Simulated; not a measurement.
All-electron atom: the astatine ion At27+ in [Kr] 4d10 4f11 7f1 (not the ground configuration). All-electron calculation, Dirac Kohn-Sham, BLYP, spin-unpolarised, spherical densities, point nucleus; open shells are shared between the two j in proportion to 2j + 1. Program: a radial shooting solver on a logarithmic mesh with Libxc functionals.

Unscreened Slater integrals over Kohn-Sham orbitals (cm^-1). Large and small components are both included.

integral          value
F0(7f7/2,7f7/2)   96539
F2(7f7/2,7f7/2)   49324
F4(7f7/2,7f7/2)   34617
F6(7f7/2,7f7/2)   26981
F0(7f7/2,7f5/2)   96786
F2(7f7/2,7f5/2)   49363
F4(7f7/2,7f5/2)   34624
G2(7f7/2,7f5/2)   49331
G4(7f7/2,7f5/2)   34606
G6(7f7/2,7f5/2)   26968
F0(7f7/2,4f7/2)  140460
F2(7f7/2,4f7/2)   24028
F4(7f7/2,4f7/2)   11676
F6(7f7/2,4f7/2)  7766.2
G0(7f7/2,4f7/2)  5153.0
G2(7f7/2,4f7/2)  8310.3
G4(7f7/2,4f7/2)  7175.0
G6(7f7/2,4f7/2)  5890.3
F0(7f7/2,4f5/2)  140650
F2(7f7/2,4f5/2)   23923
F4(7f7/2,4f5/2)   11637
G2(7f7/2,4f5/2)  8280.4
G4(7f7/2,4f5/2)  7124.5
G6(7f7/2,4f5/2)  5840.5
F0(7f5/2,7f5/2)   97036
F2(7f5/2,7f5/2)   49408
F4(7f5/2,7f5/2)   34637
F0(7f5/2,4f7/2)  141360
F2(7f5/2,4f7/2)   24315
F4(7f5/2,4f7/2)   11811
G2(7f5/2,4f7/2)  8294.6
G4(7f5/2,4f7/2)  7184.5
G6(7f5/2,4f7/2)  5904.8
F0(7f5/2,4f5/2)  141550
F2(7f5/2,4f5/2)   24208
F4(7f5/2,4f5/2)   11771
G0(7f5/2,4f5/2)  5263.8
G2(7f5/2,4f5/2)  8427.8
G4(7f5/2,4f5/2)  7256.7
F0(4f7/2,4f7/2)  518530
F2(4f7/2,4f7/2)  270200
F4(4f7/2,4f7/2)  175160
F6(4f7/2,4f7/2)  127760
F0(4f7/2,4f5/2)  521430
F2(4f7/2,4f5/2)  271340
F4(4f7/2,4f5/2)  175810
G2(4f7/2,4f5/2)  269290
G4(4f7/2,4f5/2)  174550
G6(4f7/2,4f5/2)  127310
F0(4f5/2,4f5/2)  524390
F2(4f5/2,4f5/2)  272560
F4(4f5/2,4f5/2)  176530

Cost: the calculation behind this took 0.18 s of wall time on one thread (processor not recorded).
